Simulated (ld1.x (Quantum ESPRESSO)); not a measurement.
## Pseudopotential generation for Tm: ultrasoft, PBE, scalar-relativistic.

```json
{
 "Element": "thulium",
 "Generator": "ld1.x (Quantum ESPRESSO) 7.5",
 "Type": "ultrasoft",
 "Functional": "PBE",
 "Relativity": "scalar-relativistic",
 "Frozen core": "[Xe]",
 "Valence charge": "15",
 "Reference configuration": "4f13 5d0 6s2 6p0",
 "Partial waves": "6s (bound): rcut 2.50, rcutus 2.90 bohr; 6s channel at 4.2 Ry: rcut 2.50, rcutus 2.90 bohr; 6p (bound, empty): rcut 4.30, rcutus 4.80 bohr; 6p channel at 0.25 Ry: rcut 4.30, rcutus 4.80 bohr; 5d (bound, empty): rcut 1.80, rcutus 2.25 bohr; 5d channel at 0.65 Ry: rcut 1.80, rcutus 2.25 bohr; 4f (bound): rcut 0.60, rcutus 0.85 bohr; 4f channel at 1.95 Ry: rcut 0.60, rcutus 0.85 bohr",
 "Local potential": "all-electron potential smoothed inside 3.20 bohr (lloc = -1)",
 "Core correction": "Bessel-smoothed model core inside 0.70 bohr",
 "Augmentation charge": "PSQ, radius 0.60 bohr"
}
```

All-electron outer shells of the reference configuration (PBE, scalar-relativistic, ld1.x):

```
shell  level (eV)  outermost node (bohr)  outermost maximum (bohr)
   5s      -53.37                   0.59                      1.10
   5p      -26.90                   0.63                      1.26
   6s       -3.87                   1.49                      3.33
   4f       -3.09                      –                      0.50
   6p       -1.12                   1.84                      4.67
   5d       -0.79                   0.72                      2.12
```

Is a potential produced?

No. ld1.x (Quantum ESPRESSO) 7.5 stopped with "find_q: too many iterations": no Bessel wave vectors were found that match the logarithmic derivative at the chosen radius.

Run time: the calculation behind this lasted 0.22 s of wall time on one thread (processor not recorded).
